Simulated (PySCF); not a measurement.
C2HO (SMILES [CH-]=C=O), charge -1, singlet, at the geometry optimised at the base level. Base run: HF/3-21G, frequencies (PySCF).

PySCF was given this input:
```python
from pyscf import gto, scf
from pyscf.hessian import thermo

mol = gto.M(
    atom='''
C    -0.000000   -0.000000   -1.232907
C    -0.000000   -0.000000   -0.017699
H    -0.000000   -0.000000   -2.278172
O     0.000000    0.000000    1.222726
''',
    basis='3-21g',
    charge=-1,
    spin=0,
    verbose=3,
)

mf = scf.RHF(mol)
mf.kernel()
hess = mf.Hessian().kernel()
freq = thermo.harmonic_analysis(mf.mol, hess)
print('frequencies / cm-1', freq['freq_wavenumber'].round(1))
th = thermo.thermo(mf, freq['freq_au'], 298.15, 101325)
thermo.dump_thermo(mf.mol, th)
```

The base run was repeated with changes; each row names its change, and settings that it needs were set with it.

```
change                                             lowest frequency (cm⁻¹, imaginary negative)  highest frequency (cm⁻¹)  ZPE (kcal/mol)  G - E (kcal/mol)  S (cal/mol/K)  symmetry number
-------------------------------------------------  -------------------------------------------  ------------------------  --------------  ----------------  -------------  ---------------
base                                                                                       582                      3703           14.21              0.76           53.3                1
isotope = D at atom 3                                                                      440                      2857           12.38                 -              -                -
basis, same geometry = cc-pVDZ                                                               ?                         ?               ?                 ?              ?                1
basis, same geometry = STO-3G                                                              160                      3955           13.62             -0.51           57.5                1
geometry = the start, not optimised at this level                                          503                      3534           12.76             -1.38           56.4                1
temperature (K) = 1000                                                                     582                      3703           14.21            -43.36           70.3                1
rotations projected out = off                                                                2                      3703           14.22             -5.06           76.7                1
geometry = optimised, then displaced by 0.05 Å                                             539                      3336           13.78              0.19           54.3                1
temperature (K) = 100                                                                      582                      3703           14.21             10.50           44.1                1
```

**Question.** Fill in the missing entries.

**Answer.** 
- basis, same geometry = cc-pVDZ, lowest frequency (cm⁻¹, imaginary negative): -262
- basis, same geometry = cc-pVDZ, highest frequency (cm⁻¹): 3785
- basis, same geometry = cc-pVDZ, ZPE (kcal/mol): 12.51
- basis, same geometry = cc-pVDZ, G - E (kcal/mol): -0.87
- basis, same geometry = cc-pVDZ, S (cal/mol/K): 52.4

Harmonic values, unscaled, for an ideal gas; the base geometry was optimised at the base level, and rows that don't name a geometry use it. That geometry is linear and is not a minimum at HF/cc-pVDZ: the imaginary frequency is a doubly degenerate bend, and both components are left out of that row's ZPE, G - E and S. The start and displaced geometries are bent, so they count six vibrations instead of seven. With rotations not projected out, the near-zero rotational modes are counted as vibrations too, which makes that row's S and G - E artefacts.
